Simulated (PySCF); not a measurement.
B3LYP has the VWN-RPA correlation part, as in Gaussian. 

All values below come from B3LYP-D3(BJ)/def2-TZVP (PySCF).

```python
import json, numpy as np
from pyscf import gto, dft
from fastk import lowrank_exchange
atoms = """
O      2.104961    -0.145932    -1.164854
C      1.340676     0.029516    -0.253202
C     -0.050514    -0.498839    -0.227775
C     -1.120093     0.365527     0.303312
O     -0.598486    -0.697041     1.081290
H      1.618507     0.612490     0.649527
H     -0.289870    -1.255832    -0.967337
H     -2.127024     0.225905    -0.076269
H     -0.878155     1.364209     0.655309
"""
def scf(charge, spin, dm0=None):
    mol = gto.M(atom=atoms, basis='def2-tzvp', ecp={}, charge=charge, spin=spin, verbose=4, max_memory=3780)
    mf = dft.KS(mol, xc='b3lyp').density_fit(auxbasis="def2-universal-jkfit")
    mf.disp = 'd3bj'
    mf.grids.level = 3
    mf.conv_tol = 1e-8
    mf.max_cycle = 60
    mf.kernel(dm0)
    if not mf.converged:
        mf = mf.newton().run(mf.mo_coeff, mf.mo_occ).undo_soscf()
    return mf
mf = scf(0, 0)
lowrank_exchange(mf)  # same exchange matrices as the stock routine, built faster for response steps
e, occ = np.ravel(mf.mo_energy), np.ravel(mf.mo_occ)
ev = 27.211386245988
occupied, empty = np.sort(e[occ > 0]) * ev, np.sort(e[occ == 0]) * ev
print("highest occupied levels (eV):", np.round(occupied[-6:], 3))
print("lowest empty levels (eV):", np.round(empty[:6], 3))
res = dict(converged=bool(mf.converged), energy=mf.e_tot, dispersion=float(mf.get_dispersion()) if mf.do_disp() else 0.0, nlc=bool(mf.do_nlc()), nao=mf.mol.nao, cycles=mf.cycles,
           occupied=occupied[-8:].tolist(), empty=empty[:8].tolist(), dipole=mf.dip_moment().tolist(), s2=float(mf.spin_square()[0]),
           mulliken=mf.mulliken_pop(verbose=3)[1].tolist(), meta_lowdin=mf.mulliken_meta(verbose=3)[1].tolist())
mf.grids = dft.gen_grid.Grids(mf.mol).set(level=1).build()  # coarser grid for the response steps
for singlet, n in ((True, 6), (False, 3)):
    td = mf.TDA(); td.singlet = singlet; td.nstates = n; td.conv_tol = 1e-4; td.kernel(); td.analyze(verbose=3)
    res["singlets" if singlet else "triplets"] = dict(e=(td.e * ev).tolist(), converged=np.ravel(td.converged).tolist(), f=td.oscillator_strength().tolist() if singlet else None)
dm = mf.make_rdm1()
res["vertical"] = []
for charge, spin in [(1, 1)]:
    ion = scf(charge, spin, np.array([dm / 2, dm / 2]) if dm.ndim == 2 else dm.sum(0))
    res["vertical"].append(dict(charge=charge, spin=spin, energy=ion.e_tot, converged=bool(ion.converged), s2=float(ion.spin_square()[0]), homo=float(np.ravel(ion.mo_energy)[np.ravel(ion.mo_occ) > 0].max() * ev)))
json.dump(res, open("result.json", "w"))
```

Output (fastk is a local helper that only speeds up exchange builds; the second block of atomic charges is the meta-Löwdin one):

```
nuclear repulsion = 164.168563798813
number of shells = 71
number of NR pGTOs = 262
number of NR cGTOs = 179
basis = def2-tzvp
ecp = {}

******** <class 'pyscf.df.df_jk.DFRKS'> ********
method = DFRKS
initial guess = minao
damping factor = 0
level_shift factor = 0
DIIS = <class 'pyscf.scf.diis.CDIIS'>
diis_start_cycle = 1
diis_space = 8
diis_damp = 0
SCF conv_tol = 1e-08
SCF conv_tol_grad = None
SCF max_cycles = 60
direct_scf = False
XC library pyscf.dft.libxc version 7.1.2
    S. Lehtola, C. Steigemann, M. J. T. Oliveira, and M. A. L. Marques,  SoftwareX 7, 1–5 (2018)
XC functionals = b3lyp
    P. J. Stephens, F. J. Devlin, C. F. Chabalowski, and M. J. Frisch,  J. Phys. Chem. 98, 11623 (1994)
radial grids:
    Treutler-Ahlrichs [JCP 102, 346 (1995); DOI:10.1063/1.469408] (M4) radial grids

becke partition: Becke, JCP 88, 2547 (1988); DOI:10.1063/1.454033
grids dens level: 3
symmetrized grids: False
small_rho_cutoff = 0
Initial guess from minao.
tot grids = 109752
******** <class 'pyscf.df.df.DF'> ********
auxbasis = def2-universal-jkfit
Calc dispersion correction with DFTD3.
Parameters: xc=b3lyp, version=d3bj, atm=False
init E= -267.933817128789
  HOMO = -0.327539116806907  LUMO = -0.123819200568622  gap/eV = 5.54350
cycle= 1 E= -267.058078194297  delta_E= 0.876  |g|= 0.963  |ddm|= 2.37
  HOMO = -0.128798550294665  LUMO = 0.00446332441928377  gap/eV = 3.62624
cycle= 2 E= -266.358970971343  delta_E= 0.699  |g|= 2.13  |ddm|= 3.95
  HOMO = -0.270849356831434  LUMO = -0.0518343199961109  gap/eV = 5.95970
cycle= 3 E= -267.224468736271  delta_E= -0.865  |g|= 0.164  |ddm|= 3.27
  HOMO = -0.274178339593142  LUMO = -0.0605995337726348  gap/eV = 5.81178
cycle= 4 E= -267.226107016078  delta_E= -0.00164  |g|= 0.153  |ddm|= 0.219
  HOMO = -0.279940672616362  LUMO = -0.0608553720385245  gap/eV = 5.96161
cycle= 5 E= -267.230151703569  delta_E= -0.00404  |g|= 0.0272  |ddm|= 0.12
  HOMO = -0.276651182681331  LUMO = -0.0568435335307669  gap/eV = 5.98127
cycle= 6 E= -267.230299732181  delta_E= -0.000148  |g|= 0.00725  |ddm|= 0.028
  HOMO = -0.277408613899322  LUMO = -0.0572643892550708  gap/eV = 5.99043
cycle= 7 E= -267.230309553459  delta_E= -9.82e-06  |g|= 0.00147  |ddm|= 0.00888
  HOMO = -0.277561565779877  LUMO = -0.0573872622023153  gap/eV = 5.99125
cycle= 8 E= -267.230309951236  delta_E= -3.98e-07  |g|= 0.000572  |ddm|= 0.00229
  HOMO = -0.277571731086674  LUMO = -0.0573617944294789  gap/eV = 5.99222
cycle= 9 E= -267.230310019679  delta_E= -6.84e-08  |g|= 6.68e-05  |ddm|= 0.000553
  HOMO = -0.277566777318974  LUMO = -0.0573565140093528  gap/eV = 5.99223
cycle= 10 E= -267.230310020272  delta_E= -5.93e-10  |g|= 4.52e-05  |ddm|= 7.54e-05
  HOMO = -0.277576057438743  LUMO = -0.0573639173218119  gap/eV = 5.99228
Extra cycle  E= -267.230310019694  delta_E= 5.78e-10  |g|= 6.77e-05  |ddm|= 0.000123
converged SCF energy = -267.230310019694
highest occupied levels (eV): [-11.931 -11.639 -11.305  -9.328  -8.612  -7.553]
lowest empty levels (eV): [-1.561  1.305  1.362  1.478  2.248  2.359]
Calc dispersion correction with DFTD3.
Parameters: xc=b3lyp, version=d3bj, atm=False
Dipole moment(X, Y, Z, Debye): -2.25623,  1.21892,  0.32032
 ** Mulliken atomic charges  **
charge of    0O =     -0.24919
charge of    1C =      0.07088
charge of    2C =      0.11340
charge of    3C =     -0.03895
charge of    4O =     -0.32862
charge of    5H =      0.07911
charge of    6H =      0.12547
charge of    7H =      0.11544
charge of    8H =      0.11247
 ** Mulliken atomic charges  **
charge of    0O =     -0.38103
charge of    1C =      0.27667
charge of    2C =      0.05066
charge of    3C =     -0.01341
charge of    4O =     -0.38669
charge of    5H =      0.07696
charge of    6H =      0.13009
charge of    7H =      0.12717
charge of    8H =      0.11959
tot grids = 35792

******** <class 'pyscf.tdscf.rks.TDA'> for <class 'pyscf.df.df_jk.DFRKS'> ********
nstates = 6 singlet
deg_eia_thresh = 1.000e-03
wfnsym = None
conv_tol = 0.0001
eigh lindep = 1e-12
eigh level_shift = 0
eigh max_cycle = 100

Excitation energies (eV)
[4.1844676  5.87119183 7.19277012 7.8608039  8.02397048 8.10160498]

** Singlet excitation energies and oscillator strengths **
Excited State   1:      4.18447 eV    296.30 nm  f=0.0002
Excited State   2:      5.87119 eV    211.17 nm  f=0.0139
Excited State   3:      7.19277 eV    172.37 nm  f=0.1954
Excited State   4:      7.86080 eV    157.72 nm  f=0.0227
Excited State   5:      8.02397 eV    154.52 nm  f=0.0598
Excited State   6:      8.10160 eV    153.04 nm  f=0.0303

******** <class 'pyscf.tdscf.rks.TDA'> for <class 'pyscf.df.df_jk.DFRKS'> ********
nstates = 3 triplet
deg_eia_thresh = 1.000e-03
wfnsym = None
conv_tol = 0.0001
eigh lindep = 1e-12
eigh level_shift = 0
eigh max_cycle = 100

Excitation energies (eV)
[3.56819919 5.37529924 5.7246722 ]

** Triplet excitation energies and oscillator strengths **
Excited State   1:      3.56820 eV    347.47 nm  f=0.0000
Excited State   2:      5.37530 eV    230.66 nm  f=0.0000
Excited State   3:      5.72467 eV    216.58 nm  f=0.0000

nuclear repulsion = 164.168563798813
number of shells = 71
number of NR pGTOs = 262
number of NR cGTOs = 179
basis = def2-tzvp
ecp = {}

******** <class 'pyscf.df.df_jk.DFUKS'> ********
method = DFUKS
initial guess = minao
damping factor = 0
level_shift factor = 0
DIIS = <class 'pyscf.scf.diis.CDIIS'>
diis_start_cycle = 1
diis_space = 8
diis_damp = 0
SCF conv_tol = 1e-08
SCF conv_tol_grad = None
SCF max_cycles = 60
direct_scf = False
number electrons alpha = 19  beta = 18
XC library pyscf.dft.libxc version 7.1.2
    S. Lehtola, C. Steigemann, M. J. T. Oliveira, and M. A. L. Marques,  SoftwareX 7, 1–5 (2018)
XC functionals = b3lyp
    P. J. Stephens, F. J. Devlin, C. F. Chabalowski, and M. J. Frisch,  J. Phys. Chem. 98, 11623 (1994)
radial grids:
    Treutler-Ahlrichs [JCP 102, 346 (1995); DOI:10.1063/1.469408] (M4) radial grids

becke partition: Becke, JCP 88, 2547 (1988); DOI:10.1063/1.454033
grids dens level: 3
symmetrized grids: False
small_rho_cutoff = 0
tot grids = 109752
******** <class 'pyscf.df.df.DF'> ********
auxbasis = def2-universal-jkfit
Calc dispersion correction with DFTD3.
Parameters: xc=b3lyp, version=d3bj, atm=False
init E= -267.230310019693
  alpha nocc = 19  HOMO = -0.277561304507373  LUMO = -0.0573536318912033
  beta  nocc = 18  HOMO = -0.31650770635639  LUMO = -0.277561304507373

WARN: HOMO -0.277561304507373 >= LUMO -0.277561304507373

cycle= 1 E= -266.786991124056  delta_E= 0.443  |g|= 0.368  |ddm|= 0.748
  alpha nocc = 19  HOMO = -0.541826054659719  LUMO = -0.420697648655846
  beta  nocc = 18  HOMO = -0.595076170550239  LUMO = -0.521237502152292
  HOMO = -0.54182605466  LUMO = -0.521237502152  gap/eV = 0.56024
cycle= 2 E= -266.32573877383  delta_E= 0.461  |g|= 1.07  |ddm|= 1.04
  alpha nocc = 19  HOMO = -0.613495595792472  LUMO = -0.350670908457058
  beta  nocc = 18  HOMO = -0.581506911490536  LUMO = -0.509605437586004
  HOMO = -0.581506911491  LUMO = -0.509605437586  gap/eV = 1.95654
cycle= 3 E= -266.815270770758  delta_E= -0.49  |g|= 0.323  |ddm|= 0.788
  alpha nocc = 19  HOMO = -0.562076421505751  LUMO = -0.335112323852535
  beta  nocc = 18  HOMO = -0.533413176651713  LUMO = -0.483588276240578
  HOMO = -0.533413176652  LUMO = -0.483588276241  gap/eV = 1.35580
cycle= 4 E= -266.854924586424  delta_E= -0.0397  |g|= 0.0754  |ddm|= 0.251
  alpha nocc = 19  HOMO = -0.562106074339097  LUMO = -0.321959178932353
  beta  nocc = 18  HOMO = -0.533270734252611  LUMO = -0.469817389726348
  HOMO = -0.533270734253  LUMO = -0.469817389726  gap/eV = 1.72665
cycle= 5 E= -266.856458068246  delta_E= -0.00153  |g|= 0.046  |ddm|= 0.061
  alpha nocc = 19  HOMO = -0.563201045478721  LUMO = -0.325264115825071
  beta  nocc = 18  HOMO = -0.534822509936458  LUMO = -0.468681521391986
  HOMO = -0.534822509936  LUMO = -0.468681521392  gap/eV = 1.79979
cycle= 6 E= -266.857323617577  delta_E= -0.000866  |g|= 0.00811  |ddm|= 0.0257
  alpha nocc = 19  HOMO = -0.563288814995921  LUMO = -0.324594629824066
  beta  nocc = 18  HOMO = -0.534734933164337  LUMO = -0.467737933100537
  HOMO = -0.534734933164  LUMO = -0.467737933101  gap/eV = 1.82308
cycle= 7 E= -266.857343032753  delta_E= -1.94e-05  |g|= 0.00685  |ddm|= 0.00887
  alpha nocc = 19  HOMO = -0.562817562924703  LUMO = -0.325121526480547
  beta  nocc = 18  HOMO = -0.534461235873827  LUMO = -0.467617855991119
  HOMO = -0.534461235874  LUMO = -0.467617855991  gap/eV = 1.81890
cycle= 8 E= -266.857368376439  delta_E= -2.53e-05  |g|= 0.00362  |ddm|= 0.00522
  alpha nocc = 19  HOMO = -0.562423325584639  LUMO = -0.32534829545483
  beta  nocc = 18  HOMO = -0.534415207048298  LUMO = -0.467625761378319
  HOMO = -0.534415207048  LUMO = -0.467625761378  gap/eV = 1.81743
cycle= 9 E= -266.857375501245  delta_E= -7.12e-06  |g|= 0.00219  |ddm|= 0.00373
  alpha nocc = 19  HOMO = -0.562022541575402  LUMO = -0.325668103580124
  beta  nocc = 18  HOMO = -0.534399665880677  LUMO = -0.46769015964426
  HOMO = -0.534399665881  LUMO = -0.467690159644  gap/eV = 1.81526
cycle= 10 E= -266.857378521524  delta_E= -3.02e-06  |g|= 0.000718  |ddm|= 0.00243
  alpha nocc = 19  HOMO = -0.561897871993398  LUMO = -0.325651982725198
  beta  nocc = 18  HOMO = -0.534411792194305  LUMO = -0.467649561438215
  HOMO = -0.534411792194  LUMO = -0.467649561438  gap/eV = 1.81669
cycle= 11 E= -266.85737882314  delta_E= -3.02e-07  |g|= 0.000374  |ddm|= 0.000941
  alpha nocc = 19  HOMO = -0.561787308157463  LUMO = -0.325708015777419
  beta  nocc = 18  HOMO = -0.534421327278821  LUMO = -0.467669897024042
  HOMO = -0.534421327279  LUMO = -0.467669897024  gap/eV = 1.81640
cycle= 12 E= -266.85737891836  delta_E= -9.52e-08  |g|= 7.85e-05  |ddm|= 0.000592
  alpha nocc = 19  HOMO = -0.5617561222871  LUMO = -0.325715364405433
  beta  nocc = 18  HOMO = -0.534418086194325  LUMO = -0.467669457332189
  HOMO = -0.534418086194  LUMO = -0.467669457332  gap/eV = 1.81632
cycle= 13 E= -266.857378922848  delta_E= -4.49e-09  |g|= 1.88e-05  |ddm|= 0.00013
  alpha nocc = 19  HOMO = -0.561753605999723  LUMO = -0.325720594066574
  beta  nocc = 18  HOMO = -0.534420075302656  LUMO = -0.467673033153353
  HOMO = -0.534420075303  LUMO = -0.467673033153  gap/eV = 1.81628
Extra cycle  E= -266.857378922958  delta_E= -1.09e-10  |g|= 2.69e-05  |ddm|= 3.27e-05
converged SCF energy = -266.857378922958  <S^2> = 0.75746608  2S+1 = 2.0074522
```

Cost: around 80 core-seconds (rough).
